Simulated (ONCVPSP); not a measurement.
# scandium ONCV: all-electron and pseudo phase curves

Sc, optimised norm-conserving Vanderbilt (ONCV), made with ONCVPSP 4.0.1 (PBE, fully relativistic). Core [Ne], reference 3s2 3p6 3d1 4s2. Waves: 3s+4s: rc 1.45 bohr, ncon 5, nbas 8, qcut 10.3 1/bohr, 2 projectors; 3p: rc 1.30 bohr, ncon 3, nbas 7, qcut 10.7 1/bohr, 2 projectors, debl 2.3 Ha; 3d: rc 2.40 bohr, ncon 4, nbas 9, qcut 8 1/bohr, 2 projectors, debl 1.7 Ha. Local part: polynomial inside 0.90 bohr (lpopt 5, dvloc0 0 Ha). Core correction: Teter function, parameters optimised by the program.

Open shells are filled in proportion to 2j + 1.

The phase is arctan(r·R′/R) of the radial function R(r), unwrapped; energies in Ha, scanned from -4 to 5 Ha. A pole is an energy at which the radial function vanishes at the test radius. The pseudo phase is shifted by a multiple of π to meet the all-electron one at the reference energy, and phase errors are pseudo minus all-electron; the curves can meet again beyond the range given. Levels narrower than the energy grid can be missing from the lists of poles.

```
channel  radius (bohr)  reference energy (Ha)  poles, all-electron  poles, pseudo  unbroken range about the reference energy with phases within 0.05 rad  phase error 1 Ha above the reference energy (rad)
      s           1.47                  -0.15                -0.92          -0.92                                                        the whole range                                             -0.000
   p3/2           1.32                  -1.23                 0.84           0.84                                                        the whole range                                             -0.000
   p1/2           1.32                  -1.25                 0.79           0.79                                                        the whole range                                             -0.000
   d5/2           2.43                  -0.12           0.12, 2.87     0.12, 2.87                                                              below 4.5                                             -0.002
   d3/2           2.43                  -0.12           0.12, 2.87     0.12, 2.86                                                              below 4.5                                             -0.001
```

Phases in the d3/2 channel:

```
E (Ha)  all-electron  pseudo
 -3.98         1.401   1.400
 -3.74         1.394   1.394
 -3.50         1.387   1.387
 -3.26         1.379   1.379
 -3.02         1.370   1.370
 -2.78         1.360   1.360
 -2.54         1.348   1.348
 -2.30         1.334   1.334
 -2.06         1.317   1.316
 -1.82         1.295   1.295
 -1.58         1.268   1.268
 -1.34         1.231   1.231
 -1.10         1.178   1.177
 -0.86         1.090   1.089
 -0.62         0.909   0.908
 -0.38         0.331   0.331
 -0.14        -1.041  -1.041
  0.10        -1.553  -1.553
  0.34        -1.781  -1.781
  0.58        -2.006  -2.006
  0.82        -2.405  -2.406
  1.06        -3.257  -3.259
  1.30        -4.001  -4.001
  1.54        -4.312  -4.312
  1.78        -4.461  -4.461
  2.02        -4.549  -4.549
  2.26        -4.609  -4.609
  2.50        -4.655  -4.655
  2.74        -4.694  -4.694
  2.98        -4.729  -4.729
  3.22        -4.763  -4.765
  3.46        -4.801  -4.803
  3.70        -4.847  -4.850
  3.94        -4.910  -4.915
  4.18        -5.011  -5.021
  4.42        -5.217  -5.243
  4.66        -5.806  -5.892
  4.90        -6.911  -6.977
```

Cost: the ONCVPSP run behind this took 11 s on one thread (processor not recorded).
